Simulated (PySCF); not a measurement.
Intended: C$_{6}$H$_{15}$N, charge +1, doublet, at a GFN2-xTB geometry (a state made from the parent by changing its charge; the spin is typed, not shown lowest), MP2/STO-3G (PySCF).

Input for PySCF:
```python
from pyscf import gto, scf, mp

mol = gto.M(
    atom='''
C    -1.801305    1.801640   -0.217557
C    -0.378079    1.455752   -0.611548
N     0.171880    0.253692   -0.081054
C    -0.469698   -0.497829    0.935820
C    -1.174054   -1.751691    0.372527
C     1.366712   -0.240452   -0.687045
C     2.365036   -0.893646    0.264572
H    -1.889867    2.054908    0.836719
H    -2.110040    2.675933   -0.784741
H    -2.490097    0.992545   -0.446162
H    -0.299586    1.415077   -1.708118
H     0.280914    2.289433   -0.312602
H     0.276041   -0.834501    1.661680
H    -1.207800    0.121779    1.442682
H    -0.455628   -2.433764   -0.072304
H    -1.911172   -1.474164   -0.375479
H    -1.679323   -2.260799    1.187329
H     1.089453   -0.992062   -1.445133
H     1.848637    0.580954   -1.224857
H     2.012532   -1.843038    0.656080
H     3.285318   -1.084881   -0.280189
H     2.595787   -0.225906    1.091859
''',
    basis='sto-3g',
    charge=1,
    spin=1,
    verbose=4,
)

mf = scf.UHF(mol)
mf.max_cycle = 2
mf.kernel()

pt = mp.MP2(mf)
pt.kernel()
print('E(MP2) = %.10f' % pt.e_tot)
```

The log (banner, timings and long lists left out):

```
[INPUT] 21 H      3.285318000000  -1.084881000000  -0.280189000000 AA    6.208351252104  -2.050127967744  -0.529480473116 Bohr   0.0
[INPUT] 22 H      2.595787000000  -0.225906000000   1.091859000000 AA    4.905326507706  -0.426900469896   2.063314476641 Bohr   0.0

nuclear repulsion = 341.228168399682
number of shells = 36
number of NR pGTOs = 150
number of NR cGTOs = 50
basis = sto-3g
ecp = {}

******** <class 'pyscf.scf.uhf.UHF'> ********
method = UHF
initial guess = minao
damping factor = 0
level_shift factor = 0
DIIS = <class 'pyscf.scf.diis.CDIIS'>
diis_start_cycle = 1
diis_space = 8
diis_damp = 0
SCF conv_tol = 1e-09
SCF conv_tol_grad = None
SCF max_cycles = 2
direct_scf = True
direct_scf_tol = 1e-13
number electrons alpha = 29  beta = 28
Set gradient conv threshold to 3.16228e-05
init E= -288.306078754325

cycle= 1 E= -286.66813855185  delta_E= 1.64  |g|= 0.291  |ddm|= 3.78
cycle= 2 E= -286.741809869166  delta_E= -0.0737  |g|= 0.0865  |ddm|= 0.513
SCF not converged.
SCF energy = -286.741809869166 after 2 cycles  <S^2> = 0.75297215  2S+1 = 2.0029699

******** <class 'pyscf.mp.ump2.UMP2'> ********
nocc = (np.int64(29), np.int64(28)), nmo = (50, 50)
Init E(MP2) = -0.36115744684137
cycle = 1  E_corr(MP2) = -0.361707408785786  dE = -0.000549961944  norm(t2) = 0.00605138
cycle = 2  E_corr(MP2) = -0.361770482621741  dE = -6.3073836e-05  norm(t2) = 0.000168966
cycle = 3  E_corr(MP2) = -0.361771077683862  dE = -5.95062121e-07  norm(t2) = 6.44046e-06
cycle = 4  E_corr(MP2) = -0.361771113490856  dE = -3.58069938e-08  norm(t2) = 2.36277e-07
E(UMP2) = -287.103580982657  E_corr = -0.361771113490856
E(SCS-UMP2) = -287.136006362548  E_corr = -0.394196493381869
E_corr(same-spin) = -0.0460717417005662
E_corr(oppo-spin) = -0.31569937179029
E(MP2) = -287.1035809827
```

Q: What went wrong, and how is it mended?

A: The correlated step ran on an unconverged SCF. The run doesn't converge: `SCF not converged.`. Mend: converge the SCF first.
```diff
 mf = scf.UHF(mol)
-mf.max_cycle = 2
 mf.kernel()
```
The mended run converges to -287.10557 Eh.
